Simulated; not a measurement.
Geometry (Å), basis def2-TZVPD:
```xyz
1

Sb     0.00000     0.00000     0.00000
```

Output of a run of the program:

```
Functional definition: PBE
integrals: 0.01 GiB planned
393 factors; their error is unknown
mean field: 0.12 GiB planned
mean field evaluation 1: about -6536.4323 eV, gradient 1.3e1 eV
mean field evaluation 2: about -6536.2578 eV, gradient 1.5e1 eV
mean field evaluation 4: about -6537.1918 eV, gradient 1.1e-1 eV
mean field evaluation 8: about -6537.1884 eV, gradient 2.1e-4 eV
mean field evaluation 16: about -6537.0151 eV, gradient 4.5e0 eV
mean field evaluation 32: about -6536.4295 eV, gradient 1.3e1 eV
mean field evaluation 64: about -6537.1918 eV, gradient 8.9e-2 eV
mean field -6537.18843927 eV, -240.2372440778 hartree, gradient 4.4e-5 eV, S^2 2.002958; 5 other end points of the search recorded, 0 dependent functions left out
reference -6537.18845953 eV, -240.2372448221 hartree; 13, 11 occupied and 43, 45 virtual orbitals, 393 factors
Total energy: -6537.18845953 eV, -240.2372448221 hartree
```

Q: Write an input that produces this run.

A: Several could match; the one computed here: 
Input:
```yaml
crystal:
  periodic: [false, false, false]
  atoms:
    - {symbol: Sb, position_ang: [0.00000000, 0.00000000, 0.00000000]}
basis:
  gaussian:
    orbitals: def2-TZVPD
hamiltonian:
  xc: {name: PBE}
total_charge: -1
magnetization: {spin_polarized: true, initial_magnetization: 2}
scf: {lower_state_search: full}
```
